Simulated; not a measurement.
A set of 12 reactions (isomerisation), with CCSD(T)/CBS values in kJ/mol:

| reaction | ΔE |
| --- | --- |
| `COBC=O` → `BOC(C)=O` | -81.9 |
| `CBC(C)=O` → `B/C(O)=C/C` | 43.3 |
| `CB([SiH3])CF` → `B[Si](C)(C)F` | -216.8 |
| `C1[CH2][SnH2][SiH2]1` → `[SiH3][CH]1[CH2][SnH2]1` | 63.5 |
| `CN1[SiH2]C1F` → `C[SiH](F)C=N` | -286.2 |
| `O=C1CC[SiH2]1` → `C#C[SiH2]CO` | 71.8 |
| `N/C=C/[SiH3]` → `C=N[SiH2]C` | -55.2 |
| `FC1=C[C@H](F)[C@H]1F` → `FC1=CCC1(F)F` | -22.9 |
| `CC(Cl)C=N` → `C/N=C\CCl` | 48.0 |
| `N[Si]1(O)C[SiH2]1` → `N[SiH2]C1O[SiH2]1` | 108.1 |
| `N=C(CN)CF` → `C=NC(C)(N)F` | -23.8 |
| `C[Si@H]1S[C@H]1F` → `C[Si]1(F)CS1` | -235.1 |

Program: an electronic-structure code. Geometries: PBE0-D4/def2-TZVP. ΔE: electronic, gas phase. CCSD(T)/CBS adds triple-zeta CCSD(T) − MP2 to the extrapolated MP2 energy (def2 sets, frozen cores). Double bonds are as drawn, so ΔE can hold a change between cis and trans. DFT in def2-TZVPP. B3LYP here is the variant with VWN-RPA as its local correlation; programs differ in this. def2 core potentials past Kr. For Sn outer-core shells are correlated without core-valence functions, which leaves a few kJ/mol of doubt a bond. Each species was taken in one conformer, which may not be the lowest.

Question: Give the mean, mean absolute and largest difference (level minus CCSD(T)/CBS, kJ/mol) for: PBE-D4, PBE0-D4, B3LYP-D4, ωB97X-V, PBE, r2SCAN, B3LYP, SCS-MP2/def2-TZVPP, CCSD/def2-TZVPP, MP2/def2-QZVPP, SCS-MP2/def2-QZVPP, HF/CBS(def2), MP2/CBS(def2), CCSD/CBS(def2). (Best estimate.)

Answer: The calculation gave: 
| level | mean | mean absolute | largest |
| --- | --- | --- | --- |
| PBE-D4 | 12.2 | 15.3 | 38.1 |
| PBE0-D4 | 11.0 | 13.2 | 36.8 |
| B3LYP-D4 | 2.0 | 8.3 | -25.7 |
| ωB97X-V | 7.5 | 9.6 | 26.9 |
| PBE | 12.4 | 15.2 | 36.6 |
| r2SCAN | 5.4 | 9.8 | 25.6 |
| B3LYP | 2.4 | 8.8 | -22.4 |
| SCS-MP2/def2-TZVPP | -2.3 | 3.0 | -11.5 |
| CCSD/def2-TZVPP | 0.4 | 1.8 | 3.8 |
| MP2/def2-QZVPP | -1.8 | 3.4 | -11.3 |
| SCS-MP2/def2-QZVPP | -2.9 | 3.5 | -10.3 |
| HF/CBS(def2) | -6.0 | 7.6 | -17.0 |
| MP2/CBS(def2) | -1.9 | 4.0 | -12.8 |
| CCSD/CBS(def2) | -0.4 | 1.4 | -3.0 |

The largest T1 diagnostic in the set is 0.017, for `CBC(C)=O` (customary mark 0.02).

CCSD(T)/CBS is a level of theory with its own doubt, and the functionals carry their triple-zeta basis error, so these figures describe this set and don't rank the functionals.

Wall-clock times of runs on species here (10 to 13 atoms): PBE-D4/def2-TZVPP single point (24 runs), 1.7 to 3.7 s each; PBE0-D4/def2-TZVPP single point (24 runs), 1.9 to 3.9 s each; wB97X-V/def2-TZVPP single point (24 runs), 4 to 11 s each; MP2/def2-QZVPP single point (24 runs), 15 to 43 s each; PBE0-D4/def2-TZVP vibrational analysis (9 runs), 94 s to 10 min each; CCSD(T)/def2-TZVPP single point (24 runs), 62 s to 7.3 min each. They ran on 2 to 4 threads of various AMD EPYC, Arm Neoverse and Intel Xeon processors (where recorded). Some hosts were shared, and the program was a development build.
